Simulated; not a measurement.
Reactions of ClFGeH2S (`[F][GeH]([SH])[Cl]`).

Calculated with an electronic-structure code (gas phase, PBE0-D4/def2-TZVP geometries, no zero-point term in ΔE). CCSD(T)/CBS is the MP2 limit (def2-TZVPP, def2-QZVPP) plus CCSD(T) − MP2 in def2-TZVPP, frozen cores. This one scheme is used for every species. Functionals use def2-TZVPP. No spin–orbit coupling; open shells (•) take unrestricted orbitals. For Ga, Ge outer-core shells are correlated without core-valence functions, which leaves a few kJ/mol of doubt a bond. Scalar relativity is left out up to krypton. One conformer a species, not always the lowest.

```tsv
reaction	r2SCAN-D4 (kcal/mol)	CCSD/CBS(def2) (kcal/mol)	MP2/CBS(def2) (kcal/mol)	B2PLYP (kcal/mol)
`[F][GeH]([SH])[Cl]` + `CN([SiH2]Cl)[SiH2]Cl` → `[SH][GeH]([Cl])[Cl]` + `CN([SiH2]F)[SiH2]Cl`	-11.1	-12.6	-12.4	-12.1
`[F][GeH]([SH])[Cl]` + `[F][Ga]([F])[Cl]` → `[F][Ge]([SH])([Cl])[Cl]` + `[F][GaH][F]`	5.7	6.7	5.7	6.4
`[F][GeH]([SH])[Cl]` + CH₃NH₂ → `C[NH][GeH]([F])[Cl]` + H₂S	6.9	5.3	5.8	6.2
`[F][GeH]([SH])[Cl]` + `[OH]`• → `[F][Ge]([SH])[Cl]`• + H₂O	-40.1	-36.7	-43.7	-39.9
```

**Question.** Give the CCSD(T)/CBS values in the same order. (Estimate.)

**Answer.** The calculation gave: -12.3, 6.2, 5.5, -38.6 kcal/mol.

Largest T1 diagnostic: 0.015, for `[F][GaH][F]`.

Wall times of runs on species here: PBE0-D4/def2-TZVP vibrational analysis (11 runs), 0.8 s to 2 min each. They ran on 2 to 4 threads of various AMD EPYC and Arm Neoverse processors (where recorded), plus one NVIDIA H100 GPU for 2 of the runs. Some shared hosts and GPUs; development build.
